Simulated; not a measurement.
Values are calculated unless marked as measured or tabulated.
Br II, configuration [Ar] 3d10 4s1 4p4 5p1 (not the ground configuration).

Level of theory: Dirac Kohn-Sham, PBE, spin-unpolarised, spherical densities, finite nucleus; open shells fill j = l - 1/2 first; Fermi nuclear charge, rms radius 4.1629 fm (a radial shooting solver on a logarithmic mesh with Libxc functionals).

Energy parts (hartree):
| part | energy |
|---|---|
| total | -2605.05947 |
| kinetic | 2671.30677 |
| electron-nucleus | -6269.08618 |
| Hartree | 1084.26284 |
| exchange-correlation | -91.54290 |

Orbitals (lengths in bohr, moments of r in powers of bohr):
orbital  occ.  eigenvalue (hartree)      <r>   <1/r>  small-component weight
1s1/2       2             -489.9929  0.04275   35.66                1.61e-02
2s1/2       2             -64.38950   0.1893   7.956                3.18e-03
2p1/2       2             -58.05638   0.1627   7.923                3.18e-03
2p3/2       4             -56.31054   0.1666   7.663                3.10e-03
3s1/2       2              -9.47088   0.5511   2.606                7.67e-04
3p1/2       2              -7.26833   0.5566   2.489                7.15e-04
3p3/2       4              -7.01693   0.5670   2.427                6.95e-04
3d3/2       4              -3.19721   0.5859   2.167                5.75e-04
3d5/2       6              -3.15719   0.5899   2.150                5.69e-04
4s1/2       1              -1.35596    1.587  0.8388                1.27e-04
4p1/2       2              -0.87027    1.832  0.7181                9.66e-05
4p3/2       2              -0.84627    1.863  0.7043                9.39e-05
5p1/2       1              -0.20635    5.284  0.2406                1.50e-05
5p3/2       0              -0.20346    5.344  0.2377                1.48e-05

The highest occupied level is 5p1/2 at -5.615 eV. Summed over all electrons, <r^2> = 57.33 bohr^2, which gives a Langevin (diamagnetic) susceptibility term of -45.4 x 10^-6 cm^3/mol.

The run behind this took 0.19 s (wall time) on one thread (processor not recorded).
